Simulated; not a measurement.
Ni III, configuration [Ne] 3s2 3p4 3d8 4f2 (not the ground configuration). Calculated with a radial shooting solver on a logarithmic mesh with Libxc functionals: Dirac Kohn-Sham, PBEsol, spin-unpolarised, spherical densities, finite nucleus; open shells fill j = l - 1/2 first; Fermi nuclear charge, rms radius 3.7757 fm.

Radial electron density D(r) = 4 pi r^2 rho(r):

| r (bohr) | D(r) (e/bohr) |
|---|---|
| 0.003679 | 2.304 |
| 0.004907 | 3.780 |
| 0.006545 | 6.061 |
| 0.00873 | 9.427 |
| 0.01164 | 14.08 |
| 0.01553 | 19.93 |
| 0.02071 | 26.30 |
| 0.02763 | 31.66 |
| 0.03685 | 34.01 |
| 0.04914 | 32.24 |
| 0.06555 | 28.13 |
| 0.08742 | 26.55 |
| 0.1166 | 31.00 |
| 0.1555 | 37.29 |
| 0.2074 | 35.88 |
| 0.2766 | 25.30 |
| 0.369 | 16.96 |
| 0.4921 | 17.75 |
| 0.6564 | 19.04 |
| 0.8755 | 13.70 |
| 1.168 | 6.269 |
| 1.557 | 1.878 |
| 2.077 | 0.4540 |
| 2.77 | 0.3069 |
| 3.695 | 0.4570 |
| 4.928 | 0.4609 |
| 6.573 | 0.2266 |
| 8.767 | 0.04279 |
| 11.69 | 0.002576 |

D(r) has 4 maxima, at r = 0.0374, 0.174, 0.611, 4.30 bohr, and minima at 0.0827, 0.406, 2.54 bohr, inside which lie 2.13, 10.98, 24.11 electrons.

Timing: the run behind this took 0.1 s of wall time on one thread (processor not recorded).
